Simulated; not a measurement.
The actinium ion Ac35+, configuration [Kr] 4d10 4f8.

Method: non-relativistic Kohn-Sham, LB94 model potential, spin-polarised, spherical densities, point nucleus; open shells are filled with parallel spins first (spin-orbit coupling, left out, can overturn this in heavy ions); relativity is left out, which matters for an element this heavy; computed with a radial shooting solver on a logarithmic mesh with Libxc functionals.

Energy parts (eV):
| part | energy |
|---|---|
| kinetic | 628703.67 |
| electron-nucleus | -1422701.86 |
| Hartree | 175741.87 |
(The LB94 potential has no energy functional, so no total or exchange-correlation energy is given.)

Orbitals (lengths in bohr, moments of r in powers of bohr; r(max) is where P^2 peaks; r(90%) holds 90 % of the orbital's charge):
| orbital | occ. | eigenvalue (eV) | r(max) | <r^4> | r(90%) |
|---|---|---|---|---|---|
| 1s down | 1 | -95224.15 | 0.01128 | 3.734e-07 | 0.0302 |
| 1s up | 1 | -95224.14 | 0.01128 | 3.734e-07 | 0.0302 |
| 2s down | 1 | -17431.82 | 0.06107 | 0.00005867 | 0.109 |
| 2s up | 1 | -17431.41 | 0.06107 | 0.00005867 | 0.109 |
| 2p down | 3 | -16894.69 | 0.04726 | 0.00003640 | 0.0967 |
| 2p up | 3 | -16894.39 | 0.04726 | 0.00003639 | 0.0967 |
| 3s up | 1 | -5254.028 | 0.1652 | 0.001871 | 0.257 |
| 3s down | 1 | -5251.340 | 0.1651 | 0.001863 | 0.257 |
| 3p up | 3 | -4993.033 | 0.1549 | 0.001625 | 0.249 |
| 3p down | 3 | -4990.899 | 0.1548 | 0.001618 | 0.249 |
| 3d up | 5 | -4504.858 | 0.1208 | 0.001042 | 0.224 |
| 3d down | 5 | -4503.936 | 0.1207 | 0.001037 | 0.224 |
| 4s up | 1 | -2118.505 | 0.3554 | 0.03224 | 0.521 |
| 4s down | 1 | -2108.527 | 0.3556 | 0.03246 | 0.522 |
| 4p up | 3 | -1998.790 | 0.3513 | 0.03249 | 0.523 |
| 4p down | 3 | -1988.726 | 0.3516 | 0.03273 | 0.524 |
| 4d up | 5 | -1777.990 | 0.3368 | 0.03186 | 0.524 |
| 4d down | 5 | -1767.737 | 0.3371 | 0.03215 | 0.525 |
| 4f up | 7 | -1482.182 | 0.2799 | 0.02678 | 0.505 |
| 4f down | 1 | -1472.352 | 0.2793 | 0.02703 | 0.507 |

The highest occupied level is 4f down at -1472.4 eV. Spin moment in Bohr magnetons: 6. For comparison, the ionisation energy in NIST's Atomic Spectra Database is 1460 eV (theoretical). In exact Kohn-Sham theory the highest level is minus the ionisation energy, but local and semilocal functionals leave it too shallow, through self-interaction and a potential that decays too fast; potentials with the right tail come closer.

Cost: the calculation behind this took 0.17 s (wall time) on one thread (processor not recorded).
